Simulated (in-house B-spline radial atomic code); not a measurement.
The radium ion Ra⁺ is squeezed into an impenetrable sphere of radius R (the orbitals vanish at R). Method: Dirac-Kohn-Sham LDA VWN5, spherical fractional occupations, Fermi nucleus of rms radius 5.7211 fm. Calculated with an all-electron radial atomic-structure program (B-spline basis).

Energies in eV above the free ion in [Rn] 7s1:

```csv
R (bohr),highest level (eV),[Rn] 7s1,[Kr] 4d10 4f14 5s2 5p5 5d10 6s2 6p6 7s1 7d1,[Xe] 4f14 5d10 6s2 6p5 7s1 7f1
7.23,-7.17,0.5051,177.7,41.79
5.97,-5.48,1.929,184.4,53.96
5.18,-2.67,4.692,193.7,68.55
4.03,9.75,20.6,230.8,117.9
3.83,14.3,27.5,244.2,134.2
2.83,69,139.6,423.3,330.7
2.59,99.3,217.7,535.2,445.6
2.1,217,596.3,1038,940.9
1.93,292,881.2,1397,1287
1.56,588,2270,3071,2873
```

Q: Does [Kr] 4d10 4f14 5s2 5p5 5d10 6s2 6p6 7s1 7d1 fall below [Rn] 7s1 under compression?

A: No, it stays above over the whole range.

Q: Does [Xe] 4f14 5d10 6s2 6p5 7s1 7f1 fall below [Rn] 7s1 under compression?

A: No, it stays above over the whole range.

The highest level is first positive in the row R = 4.03 bohr, pushed up by confinement above the zero of the free ion's potential. Each configuration is held fixed and needn't be the lowest in the sphere.

Cost: 31 timed runs behind this took 0.79 to 1.9 s of wall time each (median 0.94 s), on one thread (processor not recorded).
